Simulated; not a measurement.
Reaction (substitution at a C–Al bond): `F[CH2][AlH][I]` + `BO` → `BOCF` + `[AlH2][I]`

Computed with an electronic-structure code on PBE0-D4/def2-TZVP structures; ΔE is electronic, products minus reactants. CBS: MP2 limit from def2 TZ/QZ plus the TZ coupled-cluster correction, frozen cores. This one scheme is used for every species. DFT in def2-TZVPP. def2 core potentials past Kr. For I outer-core shells are correlated without core-valence functions, which leaves a few kJ/mol of doubt a bond. One conformer a species, not always the lowest.

| species | PBE0 energy (Eh) |
| --- | --- |
| `F[CH2][AlH][I]` | -679.75102 |
| `BO` | -101.82824 |
| `BOCF` | -240.28626 |
| `[AlH2][I]` | -541.28226 |

Q: Work out ΔE.

A: ΔE = (-240.28626) + (-541.28226) − (-679.75102) − (-101.82824) = 0.01074 Eh = +28.2 kJ/mol. CCSD(T)/CBS gives +30.8 kJ/mol.

Q: What do rigid-rotor, harmonic-oscillator terms from PBE0-D4/def2-TZVP frequencies (298.15 K, 1 bar) make of the CCSD(T)/CBS value? (An estimate is asked.)

A: Computed: ΔZPE = -2.6 kJ/mol, ΔH = +26.1 kJ/mol, ΔS = -17 J/(mol·K), ΔG = +31.1 kJ/mol.

Largest T1 diagnostic among the species: 0.014.

From PBE to PBE0 (25 % exact exchange), in def2-TZVPP and without D4, ΔE moves by −3.8 kJ/mol. In def2-TZVPP, CCSD(T) changes the Hartree–Fock value by +16.7 kJ/mol (the triples alone add +1.0 kJ/mol) and MP2 changes it by +20.8 kJ/mol. Leaving LDA and LC-ωPBE aside and taking each functional with its dispersion term where it has one, the values, not all of them listed here, spread over 12.1 kJ/mol, from B97M-V to PBE-D4. LDA lies −8.1 kJ/mol from PBE without D4.

Wall times of runs on species here (4 to 8 atoms): PBE-D4/def2-TZVPP single point (4 runs), 0.6 to 2.6 s each; LC-wPBE/def2-TZVPP single point (3 runs), 0.65 to 2.5 s each; PBE0-D4/def2-TZVP relaxation (4 runs), 3.3 to 27 s each; PBE0-D4/def2-TZVP vibrational analysis (4 runs), 4.3 s to 1.8 min each. They ran on 2 to 4 threads of Arm Neoverse V1 or Arm Neoverse V2 (where recorded). Some hosts were shared, and the program was a development build.
